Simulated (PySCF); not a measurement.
Species: In(NCMe)Me3, C5H12InN.
Structure used (PBE0-D3(BJ)/def2-SVP), in Å, numbered top down from 1:
```
atom  x, y, z in Å
In1    0.021    0.040   -1.309
N2    -0.015   -0.019    1.177
C3    -0.037   -0.063    2.330
C4    -0.069   -0.117    3.777
H5     0.747    0.492    4.193
H6     0.052   -1.156    4.116
H7    -1.029    0.271    4.145
C8     2.198    0.072   -1.464
H9     2.507    0.174   -2.517
H10    2.639   -0.857   -1.073
H11    2.621    0.923   -0.908
C12   -1.091    1.911   -1.476
H13   -1.149    2.230   -2.528
H14   -0.599    2.716   -0.908
H15   -2.120    1.796   -1.102
C16   -1.042   -1.850   -1.554
H17   -2.042   -1.805   -1.096
H18   -0.484   -2.682   -1.097
H19   -1.172   -2.082   -2.623
```

Theory: TDDFT PBE0/def2-SVPD, vertical, gas phase, core orbitals frozen in the response, def2 core potentials past Kr (PySCF). Spin–orbit coupling is left out.

Ground-to-excited transition dipoles (e·a0, same axes as the geometry; the sign carries no meaning), for the states with f of 0.002 or more among the lowest 10:

| state | E (eV) | μx | μy | μz |
| --- | --- | --- | --- | --- |
| S2 | 5.145 | -0.168 | -0.125 | -0.037 |
| S3 | 5.147 | -0.126 | 0.167 | -0.007 |
| S4 | 5.212 | -0.017 | -0.032 | 0.718 |
| S5 | 5.362 | -0.091 | -0.435 | -0.023 |
| S6 | 5.370 | 0.439 | -0.080 | -0.008 |
| S7 | 5.748 | 0.047 | 0.603 | 0.019 |
| S8 | 5.754 | -0.599 | 0.037 | -0.014 |
| S9 | 6.519 | -0.031 | 0.343 | 0.004 |
| S10 | 6.525 | -0.359 | -0.005 | -0.003 |

Work out the oscillator strengths.

f = (2/3) ΔE |μ|² with ΔE in hartree (27.2114 eV).

| state | \|μ\|² (au) | \|μ\| (D) | f |
| --- | --- | --- | --- |
| S2 | 0.045 | 0.54 | 0.006 |
| S3 | 0.044 | 0.53 | 0.006 |
| S4 | 0.516 | 1.83 | 0.066 |
| S5 | 0.198 | 1.13 | 0.026 |
| S6 | 0.199 | 1.13 | 0.026 |
| S7 | 0.366 | 1.54 | 0.052 |
| S8 | 0.361 | 1.53 | 0.051 |
| S9 | 0.119 | 0.88 | 0.019 |
| S10 | 0.129 | 0.91 | 0.021 |

Which bond between heavy atoms lies closest to the direction of the S4 transition dipole?

C3–C4, N2–C3 and In1–N2, at 0° from it; next In1–C12 and In1–C8 at 84°.

What peak molar absorption coefficient would the strongest computed level give as a lone Gaussian band 0.5 eV wide at half height?

ε(max) = 2.175×10⁸ f / FWHM, with the width in cm⁻¹. S7/S8 (f summed): 2.175×10⁸ × 0.1024 / 4033 ≈ 5500 L mol⁻¹ cm⁻¹.

S2/S3, S5/S6, S7/S8 and S9/S10 coincide within about 0.01 eV; within a degenerate level the directions of the single components are arbitrary.

Run time: the TDDFT PBE0/def2-SVPD run behind this (19 atoms in its input) took 72 s of wall time on one thread of Arm Neoverse V1, with a peak memory of 1.1 GiB. The host was shared, so the time is rough.
